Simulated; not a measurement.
All-electron atom: Pa+ in [Hg] 5f2 6p5.75 7s2 7p0.25 (fractional occupations, a model configuration).

Method: scalar-relativistic Kohn-Sham, SCAN, spin-polarised, spherical densities, finite nucleus; open shells are filled with parallel spins first (spin-orbit coupling, left out, can overturn this in heavy ions); meta-GGA in the generalised Kohn-Sham scheme; Fermi nuclear charge, rms radius 5.6995 fm; computed with a radial shooting solver on a logarithmic mesh with Libxc functionals.

Energy parts (hartree):
| part | energy |
|---|---|
| total | -27194.3001 |
| kinetic | 31802.7380 |
| electron-nucleus | -68650.1190 |
| Hartree | 10116.9227 |
| exchange-correlation | -463.8418 |

Orbitals (lengths in bohr, moments of r in powers of bohr; <r^-3> diverges for s and p1/2):
| orbital | occ. | eigenvalue (hartree) | <r^4> | <r^2> | <1/r> | <r^-3> |
|---|---|---|---|---|---|---|
| 1s up | 1 | -4153.448 | 2.079e-07 | 0.0002701 | 120.2 | - |
| 1s down | 1 | -4153.447 | 2.079e-07 | 0.0002701 | 120.2 | - |
| 2s up | 1 | -774.9538 | 0.00002858 | 0.004038 | 28.36 | - |
| 2s down | 1 | -774.9532 | 0.00002858 | 0.004038 | 28.36 | - |
| 2p up | 3 | -646.4781 | 0.00002575 | 0.003591 | 23.82 | 45370 |
| 2p down | 3 | -646.4775 | 0.00002575 | 0.003591 | 23.82 | 45370 |
| 3s up | 1 | -195.7315 | 0.001008 | 0.02584 | 10.47 | - |
| 3s down | 1 | -195.7258 | 0.001007 | 0.02584 | 10.47 | - |
| 3p up | 3 | -159.8050 | 0.001194 | 0.02761 | 9.187 | 10970 |
| 3p down | 3 | -159.7986 | 0.001194 | 0.02761 | 9.187 | 10970 |
| 3d up | 5 | -127.9359 | 0.0009240 | 0.02302 | 8.526 | 1228 |
| 3d down | 5 | -127.9302 | 0.0009240 | 0.02302 | 8.526 | 1228 |
| 4s up | 1 | -50.03874 | 0.02048 | 0.1197 | 4.558 | - |
| 4s down | 1 | -50.03360 | 0.02048 | 0.1197 | 4.557 | - |
| 4p up | 3 | -38.25035 | 0.02828 | 0.1392 | 4.027 | 2864 |
| 4p down | 3 | -38.24546 | 0.02828 | 0.1392 | 4.027 | 2864 |
| 4d up | 5 | -26.12478 | 0.03590 | 0.1525 | 3.635 | 292.2 |
| 4d down | 5 | -26.11877 | 0.03589 | 0.1525 | 3.635 | 292.2 |
| 4f up | 7 | -13.25435 | 0.04265 | 0.1540 | 3.286 | 64.68 |
| 4f down | 7 | -13.24518 | 0.04260 | 0.1539 | 3.286 | 64.69 |
| 5s up | 1 | -11.28401 | 0.3810 | 0.5213 | 2.036 | - |
| 5s down | 1 | -11.27167 | 0.3808 | 0.5211 | 2.036 | - |
| 5p up | 3 | -7.68040 | 0.6256 | 0.6616 | 1.763 | 659.0 |
| 5p down | 3 | -7.66135 | 0.6248 | 0.6608 | 1.764 | 660.5 |
| 5d up | 5 | -3.80401 | 1.321 | 0.9337 | 1.456 | 54.48 |
| 5d down | 5 | -3.76850 | 1.324 | 0.9323 | 1.459 | 54.82 |
| 5f up | 2 | -0.41190 | 18.01 | 2.850 | 0.8797 | 4.889 |
| 6s up | 1 | -2.02003 | 9.243 | 2.536 | 0.8718 | - |
| 6s down | 1 | -1.99330 | 9.438 | 2.563 | 0.8665 | - |
| 6p up | 3 | -1.15454 | 21.88 | 3.836 | 0.6973 | 106.8 |
| 6p down | 2.75 | -1.12542 | 22.29 | 3.852 | 0.6968 | 106.7 |
| 7s up | 1 | -0.39136 | 321.6 | 14.86 | 0.3485 | - |
| 7s down | 1 | -0.37188 | 354.4 | 15.70 | 0.3344 | - |
| 7p up | 0.25 | -0.22327 | 950.5 | 25.65 | 0.2610 | 14.48 |

The highest occupied level is 7p up at -6.076 eV. The spin density at the nucleus is 35.58 e/bohr^3 (1s -0.04, 2s -0.58, 3s -3.66, 4s 3.77, 5s -3.48, 6s 16.91, 7s 22.66). The density falls to 0.001 e/bohr^3 at r = 5.15 bohr. Spin moment in Bohr magnetons: 2.5. The electron density at the nucleus is 6.296e+06 e/bohr^3 (large components only). Summed over all electrons, <r^2> = 89.45 bohr^2, which gives a Langevin (diamagnetic) susceptibility term of -70.8 x 10^-6 cm^3/mol.

Empty levels of this run are not shown, since the potential may be unsettled where no density lies.

Cost: the run behind this took 0.81 s of wall time on one thread (processor not recorded).
